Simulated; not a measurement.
Values are calculated unless marked as measured or tabulated.
Species: the uranium ion U+. Configuration: [Rn] 5f2 6d1 7s2 (not the ground configuration). Level of theory: scalar-relativistic Kohn-Sham, PBEsol, spin-polarised, spherical densities, finite nucleus; open shells are filled with parallel spins first (spin-orbit coupling, left out, can overturn this in heavy ions); Fermi nuclear charge, rms radius 5.8571 fm (a radial shooting solver on a logarithmic mesh with Libxc functionals).

X-ray form factor f0, the Fourier transform of the density (f0(0) = 91):

sin(theta)/lambda (1/angstrom),f0 (electrons)
0.05,89.500
0.1,85.797
0.15,81.293
0.2,76.792
0.25,72.515
0.3,68.510
0.4,61.401
0.5,55.414
0.6,50.269
0.8,41.829
1,35.373
1.25,29.175
1.5,24.271
2,17.610

Timing: the run behind this took 0.45 s on one thread (processor not recorded).
